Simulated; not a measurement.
**Nudged elastic band run: BH10N3OSi**

input.yaml

```yaml
crystal:
  periodic: [false, false, false]
  atoms:
    - { symbol: B, position_ang: [0.106292, -0.578855, -0.220938] }
    - { symbol: O, position_ang: [-0.061195, -0.313122, 1.117997] }
    - { symbol: H, position_ang: [-0.227155, 0.639706, 1.25795] }
    - { symbol: "N", position_ang: [0.75197, -1.78963, -0.590149] }
    - { symbol: H, position_ang: [1.065094, -2.435891, 0.118925] }
    - { symbol: H, position_ang: [0.759648, -2.168682, -1.522018] }
    - { symbol: "N", position_ang: [-0.290702, 0.395925, -1.226845] }
    - { symbol: H, position_ang: [-1.153297, 0.897852, -1.048685] }
    - { symbol: H, position_ang: [-0.242228, 0.125895, -2.200629] }
    - { symbol: "N", position_ang: [0.205706, 2.552466, 0.834068] }
    - { symbol: H, position_ang: [0.912679, 2.912807, 1.47835] }
    - { symbol: Si, position_ang: [-1.033697, 3.687937, 0.334936] }
    - { symbol: H, position_ang: [-0.660777, 4.572107, -0.820043] }
    - { symbol: H, position_ang: [-2.247369, 2.927563, -0.072289] }
    - { symbol: H, position_ang: [-1.366654, 4.545172, 1.513617] }
    - { symbol: H, position_ang: [0.662283, 2.069848, 0.050151] }
basis:
  gaussian: { orbitals: "6-31G*" }
hamiltonian:
  xc: r2scanh
  dispersion: d4
neb:
  order_check: false
  images: 5
  f_tol: 0.05
  max_iterations: 60
  final_atoms:
    - { symbol: B, position_ang: [0.49605435, 0.49525383, -0.50928744] }
    - { symbol: O, position_ang: [-2.27267057, 0.77369104, 1.10620507] }
    - { symbol: H, position_ang: [-1.88753639, 0.37838679, 0.29804526] }
    - { symbol: "N", position_ang: [1.46906596, -0.53583959, -0.39162497] }
    - { symbol: H, position_ang: [1.39260409, -1.42221053, -0.86150313] }
    - { symbol: H, position_ang: [2.23938905, -0.49636707, 0.25449416] }
    - { symbol: "N", position_ang: [-0.71197713, 0.25513868, -1.27037991] }
    - { symbol: H, position_ang: [-0.75037237, -0.55210516, -1.87565709] }
    - { symbol: H, position_ang: [-1.16757479, 1.04822637, -1.70047066] }
    - { symbol: "N", position_ang: [0.67351062, 1.74753572, 0.18040502] }
    - { symbol: H, position_ang: [1.58290012, 1.86079986, 0.61178619] }
    - { symbol: Si, position_ang: [-0.36621686, 3.13572933, 0.33209847] }
    - { symbol: H, position_ang: [-1.42401807, 3.08998509, -0.70561822] }
    - { symbol: H, position_ang: [-0.96475032, 3.31577995, 1.67894909] }
    - { symbol: H, position_ang: [0.47019966, 4.34822238, 0.08268173] }
    - { symbol: H, position_ang: [-1.59800935, 0.59887131, 1.77427442] }
  initial_path:
    images:
      - { positions_ang: [[0.106292, -0.578855, -0.220938], [-0.061195, -0.313122, 1.117997], [-0.227155, 0.639706, 1.25795], [0.75197, -1.78963, -0.590149], [1.065094, -2.435891, 0.118925], [0.759648, -2.168682, -1.522018], [-0.290702, 0.395925, -1.226845], [-1.153297, 0.897852, -1.048685], [-0.242228, 0.125895, -2.200629], [0.205706, 2.552466, 0.834068], [0.912679, 2.912807, 1.47835], [-1.033697, 3.687937, 0.334936], [-0.660777, 4.572107, -0.820043], [-2.247369, 2.927563, -0.072289], [-1.366654, 4.545172, 1.513617], [0.662283, 2.069848, 0.050151]] }
      - { positions_ang: [[0.03359236, -0.39026518, -0.17905919], [-0.16692908, -0.26687459, 1.29096385], [-0.60134763, 0.29637147, 1.44190376], [0.94367396, -1.21986401, -0.61595018], [1.29121955, -1.96207873, -0.23614716], [1.13801427, -1.17652197, -1.27472993], [-0.6324395, 0.32935328, -1.16741895], [-1.45604274, 0.41439281, -1.07674202], [-0.62608145, 0.44662346, -2.00581726], [0.1492843, 2.25560064, 0.78142527], [0.70787107, 2.52614551, 1.5519981], [-0.77817332, 3.50976525, 0.11612121], [-0.59616835, 3.97268767, -1.11906426], [-1.98488198, 3.23021201, 0.00918262], [-0.61727232, 4.37979637, 0.93535756], [0.37627885, 1.69575402, 0.5523746]] }
      - { positions_ang: [[-0.03910728, -0.20167536, -0.13718038], [-0.27266316, -0.22062718, 1.4639307], [-0.97554026, -0.04696306, 1.62585752], [1.13537793, -0.65009802, -0.64175137], [1.5173451, -1.48826647, -0.59121931], [1.51638053, -0.18436193, -1.02744186], [-0.97417699, 0.26278155, -1.10799291], [-1.75878847, -0.06906637, -1.10479905], [-1.0099349, 0.76735192, -1.81100552], [0.0928626, 1.95873527, 0.72878254], [0.50306314, 2.13948402, 1.62564619], [-0.52264964, 3.33159349, -0.10269358], [-0.53155971, 3.37326835, -1.41808552], [-1.72239496, 3.53286101, 0.09065424], [0.13210936, 4.21442074, 0.35709811], [0.09027471, 1.32166004, 1.05459819]] }
      - { positions_ang: [[-0.11180692, -0.01308554, -0.09530157], [-0.37839724, -0.17437977, 1.63689754], [-1.34973289, -0.39029759, 1.80981128], [1.32708189, -0.08033203, -0.66755255], [1.74347065, -1.0144542, -0.94629147], [1.8947468, 0.8077981, -0.7801538], [-1.31591449, 0.19620983, -1.04856686], [-2.06153421, -0.55252556, -1.13285607], [-1.39378835, 1.08808038, -1.61619378], [0.0364409, 1.66186991, 0.67613981], [0.29825521, 1.75282253, 1.69929429], [-0.26712596, 3.15342174, -0.32150837], [-0.46695106, 2.77384902, -1.71710678], [-1.45990794, 3.83551002, 0.17212586], [0.88149104, 4.04904511, -0.22116133], [-0.19572944, 0.94756607, 1.55682179]] }
      - { positions_ang: [[0.0908135, 0.15636091, -0.23329686], [-1.00982168, 0.14164383, 1.46000005], [-1.52900073, -0.13406946, 1.30588927], [1.37440991, -0.23216788, -0.57557669], [1.62651513, -1.15037298, -0.91802869], [2.00962755, 0.37307638, -0.43527114], [-1.11460203, 0.21585278, -1.12250454], [-1.62448026, -0.55238543, -1.38045641], [-1.31838383, 1.07479571, -1.64428607], [0.24879747, 1.69042518, 0.51089488], [0.72647018, 1.78881497, 1.33679159], [-0.30015626, 3.14752427, -0.10363942], [-0.7859734, 2.87922771, -1.37994392], [-1.2948554, 3.66226666, 0.67440027], [0.74439391, 4.14877086, -0.11988031], [-0.66315607, 0.83133448, 1.629306]] }
      - { positions_ang: [[0.29343393, 0.32580737, -0.37129215], [-1.64124613, 0.45766743, 1.28310256], [-1.70826856, 0.12215866, 0.80196726], [1.42173794, -0.38400374, -0.48360083], [1.50955961, -1.28629176, -0.88976591], [2.1245083, -0.06164534, -0.09038849], [-0.91328958, 0.23549573, -1.19644222], [-1.18742632, -0.55224529, -1.62805675], [-1.24297931, 1.06151104, -1.67237837], [0.46115405, 1.71898045, 0.34564995], [1.15468515, 1.82480741, 0.97428889], [-0.33318656, 3.1416268, 0.11422952], [-1.10499574, 2.9846064, -1.04278107], [-1.12980286, 3.48902331, 1.17667468], [0.60729678, 4.24849662, -0.01859929], [-1.13058271, 0.71510289, 1.70179021]] }
      - { positions_ang: [[0.49605435, 0.49525383, -0.50928744], [-2.27267057, 0.77369104, 1.10620507], [-1.88753639, 0.37838679, 0.29804526], [1.46906596, -0.53583959, -0.39162497], [1.39260409, -1.42221053, -0.86150313], [2.23938905, -0.49636707, 0.25449416], [-0.71197713, 0.25513868, -1.27037991], [-0.75037237, -0.55210516, -1.87565709], [-1.16757479, 1.04822637, -1.70047066], [0.67351062, 1.74753572, 0.18040502], [1.58290012, 1.86079986, 0.61178619], [-0.36621686, 3.13572933, 0.33209847], [-1.42401807, 3.08998509, -0.70561822], [-0.96475032, 3.31577995, 1.67894909], [0.47019966, 4.34822238, 0.08268173], [-1.59800935, 0.59887131, 1.77427442]] }
```

Command:

```bash
$ dft run input.yaml --threads 4 --pin off --max-ram 5120MiB --backend cpu --events-out ev --progress --plain --runs-dir out
```

Output, in part (warnings, iteration lines):

```
WARN: NEB end point (image 0): max|allowed force component| = 2.611e-1 eV/Å (the criterion of neb.relax_end_points is 1.000e-2). That is over neb.f_tol: it is no minimum, so the barrier can be far off. Relax it first
NEB end point (image 6): max|allowed force component| = 2.117e-2 eV/Å (the criterion of neb.relax_end_points is 1.000e-2)
NEB iter   1: max|band force component| = 6.787e1 eV/Å  barrier→ = 21.8343 eV  barrier← = 21.4538 eV  Δτ_max = 0.2000 Å  (183 SCF iters)
NEB iter   2: max|band force component| = 2.795e1 eV/Å  barrier→ = 5.3615 eV  barrier← = 4.9809 eV  Δτ_max = 0.2000 Å  (160 SCF iters)
NEB iter   3: max|band force component| = 1.444e1 eV/Å  barrier→ = 3.3340 eV  barrier← = 2.9534 eV  Δτ_max = 0.1999 Å  (143 SCF iters)
NEB iter   4: max|band force component| = 6.148e0 eV/Å  barrier→ = 2.9672 eV  barrier← = 2.5867 eV  Δτ_max = 0.2000 Å  (138 SCF iters)
NEB iter   5: max|band force component| = 2.766e0 eV/Å  barrier→ = 2.6707 eV  barrier← = 2.2902 eV  Δτ_max = 0.2000 Å  (137 SCF iters)
NEB iter   6: max|band force component| = 3.198e0 eV/Å  barrier→ = 2.2958 eV  barrier← = 1.9153 eV  Δτ_max = 0.1026 Å  (141 SCF iters)
NEB iter   7: max|band force component| = 3.330e0 eV/Å  barrier→ = 1.8654 eV  barrier← = 1.4848 eV  Δτ_max = 0.0502 Å  (138 SCF iters)
NEB iter   8: max|band force component| = 3.090e0 eV/Å  barrier→ = 1.6441 eV  barrier← = 1.2636 eV  Δτ_max = 0.0510 Å  (136 SCF iters)
NEB iter   9: max|band force component| = 2.792e0 eV/Å  barrier→ = 1.4752 eV  barrier← = 1.0946 eV  Δτ_max = 0.1004 Å  (136 SCF iters)
NEB iter  10: max|band force component| = 1.630e0 eV/Å  barrier→ = 1.2531 eV  barrier← = 0.8725 eV  Δτ_max = 0.2000 Å  (133 SCF iters)
NEB iter  11: max|band force component| = 2.002e0 eV/Å  barrier→ = 1.0890 eV  barrier← = 0.7084 eV  Δτ_max = 0.1004 Å  (135 SCF iters)
NEB iter  12: max|band force component| = 3.713e-1 eV/Å  barrier→ = 1.0134 eV  barrier← = 0.6328 eV  CI = image 4  Δτ_max = 0.1989 Å  (131 SCF iters)
NEB iter  13: max|band force component| = 1.793e0 eV/Å  barrier→ = 1.1680 eV  barrier← = 0.7874 eV  CI = image 4  Δτ_max = 0.1016 Å  (140 SCF iters)
NEB iter  14: max|band force component| = 9.794e-1 eV/Å  barrier→ = 1.1469 eV  barrier← = 0.7663 eV  CI = image 4  Δτ_max = 0.2000 Å  (134 SCF iters)
NEB iter  15: max|band force component| = 1.059e0 eV/Å  barrier→ = 1.1024 eV  barrier← = 0.7218 eV  CI = image 4  Δτ_max = 0.1979 Å  (139 SCF iters)
NEB iter  16: max|band force component| = 1.228e0 eV/Å  barrier→ = 1.0099 eV  barrier← = 0.6293 eV  CI = image 4  Δτ_max = 0.1976 Å  (128 SCF iters)
NEB iter  17: max|band force component| = 1.501e0 eV/Å  barrier→ = 0.9908 eV  barrier← = 0.6102 eV  CI = image 4  Δτ_max = 0.2000 Å  (130 SCF iters)
NEB iter  18: max|band force component| = 1.798e0 eV/Å  barrier→ = 1.3694 eV  barrier← = 0.9888 eV  CI = image 4  Δτ_max = 0.1977 Å  (132 SCF iters)
NEB iter  19: max|band force component| = 2.119e0 eV/Å  barrier→ = 1.4984 eV  barrier← = 1.1178 eV  CI = image 4  Δτ_max = 0.2000 Å  (133 SCF iters)
NEB iter  20: max|band force component| = 2.625e0 eV/Å  barrier→ = 1.6042 eV  barrier← = 1.2236 eV  CI = image 4  Δτ_max = 0.2000 Å  (134 SCF iters)
NEB iter  21: max|band force component| = 2.899e0 eV/Å  barrier→ = 1.6785 eV  barrier← = 1.2979 eV  CI = image 4  Δτ_max = 0.1912 Å  (135 SCF iters)
NEB iter  22: max|band force component| = 3.101e0 eV/Å  barrier→ = 1.9339 eV  barrier← = 1.5533 eV  CI = image 4  Δτ_max = 0.1956 Å  (135 SCF iters)
NEB iter  23: max|band force component| = 3.186e0 eV/Å  barrier→ = 1.9752 eV  barrier← = 1.5946 eV  CI = image 4  Δτ_max = 0.1963 Å  (131 SCF iters)
NEB iter  24: max|band force component| = 3.303e0 eV/Å  barrier→ = 2.0793 eV  barrier← = 1.6988 eV  CI = image 4  Δτ_max = 0.2000 Å  (134 SCF iters)
NEB iter  25: max|band force component| = 3.303e0 eV/Å  barrier→ = 2.0927 eV  barrier← = 1.7121 eV  CI = image 4  Δτ_max = 0.1990 Å  (136 SCF iters)
NEB iter  26: max|band force component| = 2.726e0 eV/Å  barrier→ = 1.4520 eV  barrier← = 1.0714 eV  CI = image 4  Δτ_max = 0.2000 Å  (134 SCF iters)
NEB iter  27: max|band force component| = 1.785e0 eV/Å  barrier→ = 0.9848 eV  barrier← = 0.6043 eV  CI = image 4  Δτ_max = 0.2000 Å  (137 SCF iters)
NEB iter  28: max|band force component| = 1.310e0 eV/Å  barrier→ = 0.7910 eV  barrier← = 0.4104 eV  CI = image 4  Δτ_max = 0.2000 Å  (136 SCF iters)
NEB iter  29: max|band force component| = 1.239e0 eV/Å  barrier→ = 0.7508 eV  barrier← = 0.3702 eV  CI = image 4  Δτ_max = 0.2000 Å  (137 SCF iters)
NEB iter  30: max|band force component| = 2.514e0 eV/Å  barrier→ = 0.6789 eV  barrier← = 0.2983 eV  CI = image 5  Δτ_max = 0.2000 Å  (134 SCF iters)
NEB iter  31: max|band force component| = 1.050e0 eV/Å  barrier→ = 0.8037 eV  barrier← = 0.4231 eV  CI = image 4  Δτ_max = 0.2000 Å  (134 SCF iters)
NEB iter  32: max|band force component| = 2.598e0 eV/Å  barrier→ = 0.6625 eV  barrier← = 0.2819 eV  CI = image 5  Δτ_max = 0.2000 Å  (130 SCF iters)
NEB iter  33: max|band force component| = 2.241e0 eV/Å  barrier→ = 1.0704 eV  barrier← = 0.6899 eV  CI = image 3  Δτ_max = 0.2000 Å  (134 SCF iters)
NEB iter  34: max|band force component| = 1.319e0 eV/Å  barrier→ = 1.3340 eV  barrier← = 0.9534 eV  CI = image 4  Δτ_max = 0.2000 Å  (131 SCF iters)
NEB iter  35: max|band force component| = 2.964e0 eV/Å  barrier→ = 1.4040 eV  barrier← = 1.0235 eV  CI = image 3  Δτ_max = 0.1972 Å  (136 SCF iters)
NEB iter  36: max|band force component| = 2.002e0 eV/Å  barrier→ = 1.5776 eV  barrier← = 1.1970 eV  CI = image 5  Δτ_max = 0.2000 Å  (134 SCF iters)
NEB iter  37: max|band force component| = 1.735e0 eV/Å  barrier→ = 1.6820 eV  barrier← = 1.3015 eV  CI = image 4  Δτ_max = 0.2000 Å  (139 SCF iters)
NEB iter  38: max|band force component| = 2.746e0 eV/Å  barrier→ = 1.8430 eV  barrier← = 1.4624 eV  CI = image 5  Δτ_max = 0.1003 Å  (134 SCF iters)
NEB iter  39: max|band force component| = 2.235e0 eV/Å  barrier→ = 1.4979 eV  barrier← = 1.1173 eV  CI = image 5  Δτ_max = 0.2000 Å  (131 SCF iters)
NEB iter  40: max|band force component| = 1.917e0 eV/Å  barrier→ = 1.5595 eV  barrier← = 1.1790 eV  CI = image 3  Δτ_max = 0.2000 Å  (135 SCF iters)
NEB iter  41: max|band force component| = 2.503e0 eV/Å  barrier→ = 1.6640 eV  barrier← = 1.2835 eV  CI = image 3  Δτ_max = 0.2000 Å  (142 SCF iters)
NEB iter  42: max|band force component| = 2.489e0 eV/Å  barrier→ = 2.1211 eV  barrier← = 1.7405 eV  CI = image 5  Δτ_max = 0.1987 Å  (139 SCF iters)
NEB iter  43: max|band force component| = 2.973e0 eV/Å  barrier→ = 1.5660 eV  barrier← = 1.1854 eV  CI = image 3  Δτ_max = 0.2000 Å  (132 SCF iters)
NEB iter  44: max|band force component| = 2.632e0 eV/Å  barrier→ = 1.9146 eV  barrier← = 1.5340 eV  CI = image 5  Δτ_max = 0.2000 Å  (131 SCF iters)
NEB iter  45: max|band force component| = 1.837e0 eV/Å  barrier→ = 1.2215 eV  barrier← = 0.8409 eV  CI = image 5  Δτ_max = 0.2000 Å  (139 SCF iters)
NEB iter  46: max|band force component| = 3.153e0 eV/Å  barrier→ = 0.8177 eV  barrier← = 0.4371 eV  CI = image 3  Δτ_max = 0.2000 Å  (133 SCF iters)
NEB iter  47: max|band force component| = 1.689e0 eV/Å  barrier→ = 1.1867 eV  barrier← = 0.8062 eV  CI = image 5  Δτ_max = 0.2000 Å  (133 SCF iters)
NEB iter  48: max|band force component| = 2.355e0 eV/Å  barrier→ = 0.8785 eV  barrier← = 0.4980 eV  CI = image 3  Δτ_max = 0.2000 Å  (135 SCF iters)
NEB iter  49: max|band force component| = 1.700e0 eV/Å  barrier→ = 0.8057 eV  barrier← = 0.4251 eV  CI = image 5  Δτ_max = 0.2000 Å  (131 SCF iters)
NEB iter  50: max|band force component| = 1.738e0 eV/Å  barrier→ = 0.9339 eV  barrier← = 0.5533 eV  CI = image 3  Δτ_max = 0.2000 Å  (133 SCF iters)
NEB iter  51: max|band force component| = 1.214e0 eV/Å  barrier→ = 0.8353 eV  barrier← = 0.4547 eV  CI = image 3  Δτ_max = 0.2000 Å  (133 SCF iters)
NEB iter  52: max|band force component| = 1.553e0 eV/Å  barrier→ = 0.7499 eV  barrier← = 0.3693 eV  CI = image 3  Δτ_max = 0.2000 Å  (134 SCF iters)
NEB iter  53: max|band force component| = 1.085e0 eV/Å  barrier→ = 0.7200 eV  barrier← = 0.3394 eV  CI = image 3  Δτ_max = 0.2000 Å  (134 SCF iters)
NEB iter  54: max|band force component| = 3.495e0 eV/Å  barrier→ = 0.8294 eV  barrier← = 0.4489 eV  CI = image 5  Δτ_max = 0.2000 Å  (134 SCF iters)
NEB iter  55: max|band force component| = 1.490e0 eV/Å  barrier→ = 0.9228 eV  barrier← = 0.5422 eV  CI = image 3  Δτ_max = 0.2000 Å  (139 SCF iters)
NEB iter  56: max|band force component| = 2.492e0 eV/Å  barrier→ = 1.0712 eV  barrier← = 0.6906 eV  CI = image 3  Δτ_max = 0.2000 Å  (133 SCF iters)
NEB iter  57: max|band force component| = 3.200e0 eV/Å  barrier→ = 1.2167 eV  barrier← = 0.8362 eV  CI = image 5  Δτ_max = 0.1995 Å  (131 SCF iters)
NEB iter  58: max|band force component| = 1.877e0 eV/Å  barrier→ = 1.5661 eV  barrier← = 1.1855 eV  CI = image 3  Δτ_max = 0.2000 Å  (131 SCF iters)
NEB iter  59: max|band force component| = 1.714e0 eV/Å  barrier→ = 1.3781 eV  barrier← = 0.9975 eV  CI = image 3  Δτ_max = 0.2000 Å  (134 SCF iters)
NEB iter  60: max|band force component| = 1.870e0 eV/Å  barrier→ = 1.2904 eV  barrier← = 0.9098 eV  CI = image 3  Δτ_max = 0.2000 Å  (130 SCF iters)
Error: NEB band did not converge after 60 iterations: max|band force component| = 1.87e0 eV/Å (threshold 5.0e-2); raise `neb.max_iterations` in a new run, which can start from the last band evaluated (`neb.initial_path`, with `crystal.atoms` and `neb.final_atoms` set to its first and last images), …
```

It did not converge within its limit. The band didn't meet its force threshold, so its energies are provisional: the largest band force was still 1.87 eV/Å, and over the last iterations the top moved between 1.29 and 1.57 eV. Neighbouring images lie up to 3.9 Å apart, so the band is torn or far too coarse. The end points aren't both relaxed to the band's threshold either. The orbitals stay closed-shell, which can raise the energy where a bond breaks towards radicals; this wasn't checked here.

Final band (atoms are numbered from 1 in the order of the input):

```
image  path coordinate (Å)  energy (kcal/mol)  B1–O2 (Å)  N10–H16 (Å)  B1–N10 (Å)
    0                 0.00                0.0       1.38         1.03        3.31
    1                 2.74                2.7       1.38         1.01        3.15
    2                 5.48                5.3       1.39         1.01        2.89
    3                 8.22               29.8       1.47         1.02        1.66
    4                12.08               12.8       3.15         3.32        1.45
    5                15.94               23.8       3.84         3.67        1.44
    6                19.87                8.8       3.22         3.00        1.44
```

Time of the run: 16 min on 4 threads of Arm Neoverse V2 (shared host), peak memory 0.32 GiB.
